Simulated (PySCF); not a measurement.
A PySCF script (with the pyscf-properties extension) for the NMR shieldings of SMILES COCCC([SiH3])[SiH3], C4H14OSi2, on a GFN2-xTB geometry:

```python
import basis_set_exchange as bse
import numpy as np
from pyscf import gto, dft
from pyscf.prop import nmr

atoms = """
C     2.525032    1.536192   -0.132112
O     1.429768    0.732576   -0.474734
C     1.476034   -0.560269    0.080444
C     0.138996   -1.226541   -0.206470
C    -1.000033   -0.552176    0.552720
Si   -2.652763   -1.388099    0.122640
Si   -1.028795    1.342143    0.295668
H     2.372388    2.497518   -0.617863
H     3.463786    1.091642   -0.484452
H     2.589725    1.682864    0.953609
H     1.646191   -0.500065    1.167196
H     2.307021   -1.129392   -0.365949
H     0.208858   -2.285027    0.059815
H    -0.041044   -1.161259   -1.281493
H    -0.825290   -0.718611    1.622162
H    -3.721088   -0.885358    0.985933
H    -2.525441   -2.836823    0.334814
H    -2.989742   -1.155434   -1.282980
H    -2.363834    1.774715    0.753060
H    -0.918671    1.709999   -1.109758
H    -0.100019    2.048347    1.181981
"""
names = dict.fromkeys(["C", "O", "Si", "H"], "pcSseg-1")
basis = {el: gto.basis.parse(bse.get_basis(n, elements=[el], fmt="nwchem")) for el, n in names.items()}
mol = gto.M(atom=atoms, basis=basis, charge=0, verbose=0)
mf = dft.RKS(mol, xc="PBE0")
mf.grids.level = 2
mf.grids.alignment = dft.numint.BLKSIZE   # the property module wants whole blocks of grid points
mf.conv_tol = 1e-9
mf.kernel()

calc = nmr.RKS(mf)   # GIAO
C = mf.mo_coeff
Co = C[:, mf.mo_occ > 0]
resp = mf.gen_response(singlet=True, hermi=2)
def vind(x):   # induced exchange potential for any number of trial vectors
    d = np.einsum("pi,xij,qj->xpq", C, 2 * x.reshape(-1, C.shape[1], Co.shape[1]), Co, optimize=True)
    return np.einsum("xpq,pi,qj->xij", resp(d - d.transpose(0, 2, 1)), C, Co, optimize=True).ravel()
mo1, _ = nmr.rhf.solve_mo1(calc, with_cphf=vind)
sigma = calc.kernel(mo1)
for i, s in enumerate(sigma):   # ppm
    w = np.linalg.eigvalsh((s + s.T) / 2)
    print("%2d %-2s iso %8.1f  s11 %8.1f  s22 %8.1f  s33 %8.1f" % (i, mol.atom_pure_symbol(i), w.mean(), *w))
```

Problem. Give the expected output.

Solution. 
```
 0 C  iso    128.1  s11     96.3  s22    104.4  s33    183.6
 1 O  iso    302.3  s11    281.5  s22    293.7  s33    331.7
 2 C  iso    107.3  s11     78.8  s22     96.5  s33    146.8
 3 C  iso    153.0  s11    142.7  s22    152.7  s33    163.7
 4 C  iso    184.1  s11    166.2  s22    183.0  s33    203.0
 5 Si iso    412.5  s11    369.8  s22    393.5  s33    474.2
 6 Si iso    424.0  s11    392.4  s22    407.0  s33    472.5
 7 H  iso     28.0  s11     23.7  s22     25.4  s33     34.8
 8 H  iso     28.4  s11     24.4  s22     25.6  s33     35.0
 9 H  iso     28.6  s11     24.5  s22     26.7  s33     34.5
10 H  iso     28.7  s11     24.8  s22     28.6  s33     32.5
11 H  iso     27.9  s11     23.4  s22     27.3  s33     32.9
12 H  iso     29.9  s11     24.1  s22     29.2  s33     36.5
13 H  iso     30.1  s11     25.7  s22     29.5  s33     35.0
14 H  iso     31.5  s11     27.5  s22     29.2  s33     37.9
15 H  iso     27.7  s11     24.1  s22     25.6  s33     33.5
16 H  iso     27.8  s11     24.1  s22     25.8  s33     33.4
17 H  iso     27.9  s11     24.4  s22     26.4  s33     33.0
18 H  iso     27.9  s11     23.5  s22     26.7  s33     33.5
19 H  iso     27.8  s11     24.3  s22     26.9  s33     32.1
20 H  iso     27.9  s11     23.8  s22     27.7  s33     32.2
```

These numbers come from an equivalent density-fitted implementation of the same equations, which agrees with the script to about 0.01 ppm for H and up to a few tenths of a ppm for heavy atoms, so last digits may differ.

Problem. Turn these shieldings into chemical shifts. Chemical shifts δ = σref − σ; TMS for 13C (σ = 186.93 ppm), 29Si (σ = 349.16 ppm), 1H (σ = 31.72 ppm); 17O (σ = 336.08 ppm) against H2O, all at this level.

Solution. Averaging equivalent atoms: C 2: 79.6; C 0: 58.8; C 3: 33.9; C 4: 2.9; O 1: 33.8; Si 5/6: -69.1; H 15/16/17/18/19/20: 3.88; H 10/11: 3.45; H 7/8/9: 3.41; H 12/13: 1.73; H 14: 0.18 ppm. Experimental scales use liquid or dissolved standards, which lie at an offset from isolated H2O (liquid H2O: subtract about 36 ppm).

Size and cost of the density-fitted run: 203 basis functions, 83 s wall time on 1 thread of an Intel Xeon, shared host; peak memory 0.93 GiB.
